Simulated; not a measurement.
**Nudged elastic band run: H8N2OSi**

Input:

```yaml
crystal:
  periodic: [false, false, false]
  atoms:
    - { symbol: Si, position_ang: [0.098015, -1.210177, 0.04296] }
    - { symbol: O, position_ang: [-1.092874, -0.635934, -0.98011] }
    - { symbol: H, position_ang: [-0.16848, -2.682154, 0.170027] }
    - { symbol: H, position_ang: [1.476002, -1.007377, -0.489188] }
    - { symbol: "N", position_ang: [0.051414, -0.348876, 1.525293] }
    - { symbol: H, position_ang: [-0.435433, 1.590391, -1.276868] }
    - { symbol: "N", position_ang: [0.209839, 2.199079, -0.772716] }
    - { symbol: H, position_ang: [-1.572407, -1.309265, -1.471015] }
    - { symbol: H, position_ang: [0.899301, -0.011478, 1.962232] }
    - { symbol: H, position_ang: [-0.732766, -0.374614, 2.165032] }
    - { symbol: H, position_ang: [1.140182, 1.905385, -1.069997] }
    - { symbol: H, position_ang: [0.127105, 1.885021, 0.194349] }
basis:
  gaussian: { orbitals: def2-SVP }
hamiltonian:
  xc: pbe0
  dispersion: d4
neb:
  order_check: false
  images: 7
  f_tol: 0.03
  max_iterations: 60
  final_atoms:
    - { symbol: Si, position_ang: [1.02412719, -0.43456071, 0.15875947] }
    - { symbol: O, position_ang: [-2.15554059, 0.18233327, -0.45601875] }
    - { symbol: H, position_ang: [0.92077836, -1.54893964, -0.84282809] }
    - { symbol: H, position_ang: [2.41454347, -0.46624179, 0.71689722] }
    - { symbol: "N", position_ang: [-0.04350965, -0.4190826, 1.49617882] }
    - { symbol: H, position_ang: [-1.31613864, 0.61140853, -0.72289917] }
    - { symbol: "N", position_ang: [0.60324039, 0.97219129, -0.80324829] }
    - { symbol: H, position_ang: [-2.25164833, -0.53521919, -1.09122862] }
    - { symbol: H, position_ang: [0.17789171, -0.88026905, 2.36876901] }
    - { symbol: H, position_ang: [-1.0402846, -0.37889109, 1.28263799] }
    - { symbol: H, position_ang: [0.96017702, 1.01812572, -1.75370119] }
    - { symbol: H, position_ang: [0.70626167, 1.87914626, -0.3533194] }
  initial_path:
    images:
      - { positions_ang: [[0.098015, -1.210177, 0.04296], [-1.092874, -0.635934, -0.98011], [-0.16848, -2.682154, 0.170027], [1.476002, -1.007377, -0.489188], [0.051414, -0.348876, 1.525293], [-0.435433, 1.590391, -1.276868], [0.209839, 2.199079, -0.772716], [-1.572407, -1.309265, -1.471015], [0.899301, -0.011478, 1.962232], [-0.732766, -0.374614, 2.165032], [1.140182, 1.905385, -1.069997], [0.127105, 1.885021, 0.194349]] }
      - { positions_ang: [[0.19661028, -1.05271967, 0.05619256], [-1.18749854, -0.52317376, -0.84215356], [-0.01836197, -2.43913363, -0.08187798], [1.5923131, -0.85771213, -0.27738783], [0.02111229, -0.38730325, 1.57102644], [-0.54655443, 1.40504754, -1.18039214], [0.25554463, 1.96494828, -0.81731951], [-1.62763194, -1.15534834, -1.39612368], [0.80450764, -0.20538703, 2.08878429], [-0.81157622, -0.43294956, 2.10203174], [1.06487587, 1.75170054, -1.26580198], [0.2565573, 1.93203203, 0.04302066]] }
      - { positions_ang: [[0.29520555, -0.89526235, 0.06942512], [-1.28212309, -0.41041353, -0.70419713], [0.13175606, -2.19611327, -0.33378296], [1.7086242, -0.70804726, -0.06558765], [-0.00918942, -0.4257305, 1.61675987], [-0.65767586, 1.21970408, -1.08391629], [0.30125026, 1.73081756, -0.86192302], [-1.68285688, -1.00143168, -1.32123236], [0.70971428, -0.39929605, 2.21533658], [-0.89038644, -0.49128513, 2.03903147], [0.98956974, 1.59801607, -1.46160696], [0.38600961, 1.97904306, -0.10830768]] }
      - { positions_ang: [[0.39380083, -0.73780502, 0.08265768], [-1.37674763, -0.29765329, -0.56624069], [0.28187409, -1.9530929, -0.58568794], [1.8249353, -0.55838239, 0.14621252], [-0.03949113, -0.46415776, 1.66249331], [-0.76879729, 1.03436062, -0.98744043], [0.34695589, 1.49668683, -0.90652653], [-1.73808182, -0.84751502, -1.24634103], [0.61492093, -0.59320508, 2.34188887], [-0.96919667, -0.54962069, 1.97603121], [0.91426361, 1.44433161, -1.65741194], [0.51546191, 2.02605408, -0.25963602]] }
      - { positions_ang: [[0.49239611, -0.5803477, 0.09589024], [-1.47137218, -0.18489306, -0.42828426], [0.43199212, -1.71007254, -0.83759292], [1.94124639, -0.40871752, 0.35801269], [-0.06979284, -0.50258501, 1.70822674], [-0.87991872, 0.84901716, -0.89096457], [0.39266152, 1.26255611, -0.95113004], [-1.79330676, -0.69359835, -1.17144971], [0.52012757, -0.7871141, 2.46844116], [-1.04800689, -0.60795626, 1.91303094], [0.83895748, 1.29064715, -1.85321692], [0.64491421, 2.07306511, -0.41096436]] }
      - { positions_ang: [[0.62532888, -0.54390095, 0.11160754], [-1.64241428, -0.09308647, -0.43521788], [0.55418868, -1.66978931, -0.83890171], [2.05957066, -0.42309859, 0.44773382], [-0.06322205, -0.48170941, 1.65521476], [-0.9889737, 0.789615, -0.84894822], [0.44530624, 1.18996491, -0.9141596], [-1.90789215, -0.65400356, -1.15139444], [0.4345686, -0.81040284, 2.44352313], [-1.04607632, -0.55068997, 1.7554327], [0.86926237, 1.22251679, -1.82833798], [0.66025108, 2.0245854, -0.39655312]] }
      - { positions_ang: [[0.75826165, -0.5074542, 0.12732485], [-1.81345638, -0.00127989, -0.4421515], [0.67638524, -1.62950609, -0.8402105], [2.17789493, -0.43747965, 0.53745496], [-0.05665125, -0.4608338, 1.60220278], [-1.09802868, 0.73021284, -0.80693187], [0.49795096, 1.1173737, -0.87718917], [-2.02247755, -0.61440877, -1.13133917], [0.34900964, -0.83369158, 2.41860509], [-1.04414574, -0.49342367, 1.59783447], [0.89956725, 1.15438643, -1.80345905], [0.67558794, 1.97610569, -0.38214188]] }
      - { positions_ang: [[0.89119442, -0.47100745, 0.14304216], [-1.98449849, 0.09052669, -0.44908512], [0.7985818, -1.58922286, -0.84151929], [2.2962192, -0.45186072, 0.62717609], [-0.05008045, -0.4399582, 1.5491908], [-1.20708366, 0.67081068, -0.76491552], [0.55059567, 1.04478249, -0.84021873], [-2.13706294, -0.57481398, -1.11128389], [0.26345068, -0.85698031, 2.39368705], [-1.04221517, -0.43615738, 1.44023623], [0.92987214, 1.08625607, -1.77858012], [0.6909248, 1.92762598, -0.36773064]] }
      - { positions_ang: [[1.02412719, -0.43456071, 0.15875947], [-2.15554059, 0.18233327, -0.45601875], [0.92077836, -1.54893964, -0.84282809], [2.41454347, -0.46624179, 0.71689722], [-0.04350965, -0.4190826, 1.49617882], [-1.31613864, 0.61140853, -0.72289917], [0.60324039, 0.97219129, -0.80324829], [-2.25164833, -0.53521919, -1.09122862], [0.17789171, -0.88026905, 2.36876901], [-1.0402846, -0.37889109, 1.28263799], [0.96017702, 1.01812572, -1.75370119], [0.70626167, 1.87914626, -0.3533194]] }
```

Command:

```bash
$ dft run input.yaml --threads 2 --pin off --max-ram 3072MiB --backend cpu --events-out ev --progress --plain --runs-dir out
```

Output, in part (warnings, iteration lines, the closing report on the highest movable image, with atoms numbered from 0):

```
NEB end point (image 0): max|allowed force component| = 1.756e-2 eV/Å (the criterion of neb.relax_end_points is 1.000e-2)
NEB end point (image 8): max|allowed force component| = 2.515e-2 eV/Å (the criterion of neb.relax_end_points is 1.000e-2)
NEB iter   1: max|band force component| = 1.914e1 eV/Å  barrier→ = 3.4746 eV  barrier← = 3.3922 eV  Δτ_max = 0.2000 Å  (220 SCF iters)
NEB iter   2: max|band force component| = 2.785e0 eV/Å  barrier→ = 1.1847 eV  barrier← = 1.1023 eV  Δτ_max = 0.2000 Å  (193 SCF iters)
NEB iter   3: max|band force component| = 1.223e0 eV/Å  barrier→ = 1.1301 eV  barrier← = 1.0478 eV  Δτ_max = 0.1966 Å  (194 SCF iters)
NEB iter   4: max|band force component| = 2.027e0 eV/Å  barrier→ = 0.9741 eV  barrier← = 0.8918 eV  Δτ_max = 0.1009 Å  (188 SCF iters)
NEB iter   5: max|band force component| = 7.581e-1 eV/Å  barrier→ = 0.8548 eV  barrier← = 0.7725 eV  Δτ_max = 0.1515 Å  (176 SCF iters)
NEB iter   6: max|band force component| = 9.595e-1 eV/Å  barrier→ = 0.9204 eV  barrier← = 0.8380 eV  Δτ_max = 0.0775 Å  (180 SCF iters)
NEB iter   7: max|band force component| = 7.945e-1 eV/Å  barrier→ = 0.9880 eV  barrier← = 0.9057 eV  CI = image 5  Δτ_max = 0.0773 Å  (181 SCF iters)
NEB iter   8: max|band force component| = 6.599e-1 eV/Å  barrier→ = 0.9369 eV  barrier← = 0.8546 eV  CI = image 5  Δτ_max = 0.1542 Å  (175 SCF iters)
NEB iter   9: max|band force component| = 3.938e-1 eV/Å  barrier→ = 0.8777 eV  barrier← = 0.7953 eV  CI = image 5  Δτ_max = 0.2000 Å  (177 SCF iters)
NEB iter  10: max|band force component| = 5.950e-1 eV/Å  barrier→ = 0.9204 eV  barrier← = 0.8381 eV  CI = image 5  Δτ_max = 0.0996 Å  (183 SCF iters)
NEB iter  11: max|band force component| = 2.256e-1 eV/Å  barrier→ = 0.8976 eV  barrier← = 0.8152 eV  CI = image 5  Δτ_max = 0.1013 Å  (177 SCF iters)
NEB iter  12: max|band force component| = 2.735e-1 eV/Å  barrier→ = 0.8896 eV  barrier← = 0.8072 eV  CI = image 5  Δτ_max = 0.0510 Å  (177 SCF iters)
NEB iter  13: max|band force component| = 4.351e-2 eV/Å  barrier→ = 0.8885 eV  barrier← = 0.8061 eV  CI = image 5  Δτ_max = 0.0180 Å  (176 SCF iters)
NEB iter  14: max|band force component| = 5.226e-2 eV/Å  barrier→ = 0.8876 eV  barrier← = 0.8052 eV  CI = image 5  Δτ_max = 0.0090 Å  (169 SCF iters)
NEB iter  15: max|band force component| = 2.816e-2 eV/Å  barrier→ = 0.8872 eV  barrier← = 0.8049 eV  CI = image 5  Δτ_max = 0.0000 Å  (333 SCF iters)
Total energy: -13020.51576618 eV, -478.4951287845 hartree
Atom 0 at     0.449423    -0.490673     0.043248 Å, force     0.017361    -0.011197     0.011990 eV/Å
Atom 1 at    -1.475292    -0.150435    -0.449315 Å, force    -0.028253    -0.008149     0.008572 eV/Å
Atom 2 at     0.444577    -1.592522    -0.982252 Å, force    -0.004969     0.008979     0.005219 eV/Å
Atom 3 at     1.940954    -0.466786     0.368413 Å, force     0.003316     0.003417     0.001525 eV/Å
Atom 4 at    -0.103317    -0.500568     1.664899 Å, force     0.002992    -0.010920    -0.012988 eV/Å
Atom 5 at    -0.792392     0.823490    -0.917733 Å, force     0.001274     0.015757    -0.007625 eV/Å
Atom 6 at     0.375602     1.170253    -0.878582 Å, force     0.004188    -0.003304    -0.010475 eV/Å
Atom 7 at    -1.800352    -0.773497    -1.108153 Å, force     0.002860    -0.000466    -0.001302 eV/Å
Atom 8 at     0.528790    -0.634129     2.442421 Å, force    -0.001258     0.002242     0.001256 eV/Å
Atom 9 at    -1.087673    -0.569826     1.887400 Å, force    -0.000187     0.001765     0.001640 eV/Å
Atom 10 at     0.889917     1.205719    -1.757308 Å, force     0.005318     0.000480     0.001885 eV/Å
Atom 11 at     0.629662     1.978974    -0.313039 Å, force    -0.002642     0.001396     0.000305 eV/Å
Dipole moment:     0.001834     0.340598    -0.226595 e Å
```

It converged. A vibrational analysis at the climbing image gives one clearly imaginary mode, 951i cm⁻¹: a first-order saddle point. The orbitals stay closed-shell, which can raise the energy where a bond breaks towards radicals; this wasn't checked here.

Final band (atoms are numbered from 1 in the order of the input):

| image | path coordinate (Å) | energy (eV) | Si1–O2 (Å) | H6–N7 (Å) | Si1–N7 (Å) |
| --- | --- | --- | --- | --- | --- |
| 0 | 0.00 | 0.00 | 1.67 | 1.02 | 3.51 |
| 1 | 0.88 | 0.03 | 1.67 | 1.02 | 3.44 |
| 2 | 1.76 | 0.20 | 1.68 | 1.02 | 3.12 |
| 3 | 2.64 | 0.36 | 1.72 | 1.02 | 2.19 |
| 4 | 3.52 | 0.50 | 1.77 | 1.02 | 2.05 |
| 5 | 4.40 | 0.89 | 2.02 | 1.22 | 1.90 |
| 6 | 5.06 | 0.33 | 2.53 | 1.69 | 1.79 |
| 7 | 5.72 | 0.11 | 3.06 | 1.92 | 1.76 |
| 8 | 6.37 | 0.08 | 3.30 | 1.95 | 1.76 |

Time of the run: 6.5 min on 2 threads of Arm Neoverse N1 (shared host), peak memory 0.21 GiB.
